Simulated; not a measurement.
The polonium ion Po4+, configuration [Kr] 4d10 4f14 5s2 5p5.5 5d10 6s2 7s0.5 (fractional occupations, a model configuration). Method: Dirac Kohn-Sham, PBE, spin-unpolarised, spherical densities, point nucleus; open shells are shared between the two j in proportion to 2j + 1; computed with a radial shooting solver on a logarithmic mesh with Libxc functionals.

Radial electron density D(r) = 4 pi r^2 rho(r):

```
   r/bohr * D(r) (the largest magnitude, 153, reaches the edge; | marks zero)
 0.001785 |          *
 0.002439 |                *
 0.003332 |                      *
 0.004551 |                              *
 0.006268 |                                      *
 0.008563 |                                           *
   0.0117 |                                           *
  0.01598 |                                        *
  0.02183 |                                       *
  0.02983 |                                            *
  0.04075 |                                                      *
  0.05612 |                                                      *
  0.07666 |                                             *
   0.1047 |                                                *
   0.1431 |                                                    *
   0.1955 |                                    *
    0.267 |                               *
   0.3648 |                                   *
   0.5024 |                    *
   0.6864 |          *
   0.9377 |        *
    1.281 |    *
     1.75 | *
    2.391 *
    3.266 *
    4.498 *
    6.145 *
    8.395 *
```

D(r) has 4 maxima, at r = 0.0103, 0.0478, 0.133, 0.339 bohr, and minima at 0.0205, 0.0851, 0.241 bohr, inside which lie 2.03, 11.02, 30.07 electrons.

Cost: the calculation behind this took 0.22 s (wall time) on one thread (processor not recorded).
